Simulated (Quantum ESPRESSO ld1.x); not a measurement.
Values are calculated unless marked as measured or tabulated.
U9+, configuration [Hg] 6p3. Level of theory: scalar-relativistic Kohn-Sham, LDA (Slater exchange, Perdew-Zunger correlation), spin-polarised, spherical densities, point nucleus; open shells are filled with parallel spins first (ld1.x of Quantum ESPRESSO 7.5).

Unscreened Slater integrals over Kohn-Sham orbitals (eV). They are taken over the spin-up orbitals. Empty in this configuration: 5f, 7s.

F0(7s,7s): 10.207
F0(7s,5f): 12.540
G3(7s,5f): 1.0540
F0(7s,6p): 11.817
G1(7s,6p): 1.4185
F0(7s,6s): 12.165
G0(7s,6s): 0.80256
F0(5f,5f): 21.428
F2(5f,5f): 11.105
F4(5f,5f): 7.3955
F6(5f,5f): 5.4805
F0(5f,6p): 17.664
F2(5f,6p): 8.2022
G2(5f,6p): 4.9941
G4(5f,6p): 3.8766
F0(5f,6s): 19.345
G3(5f,6s): 6.0870
F0(6p,6p): 15.830
F2(6p,6p): 8.7583
F0(6p,6s): 16.798
G1(6p,6s): 10.807
F0(6s,6s): 18.099

Derived for the open shells (J is the average intra-shell exchange parameter used in DFT+U). 6p: J = F2/5 = 1.752 eV.

The run behind this took 1.1 s on one thread (processor not recorded).
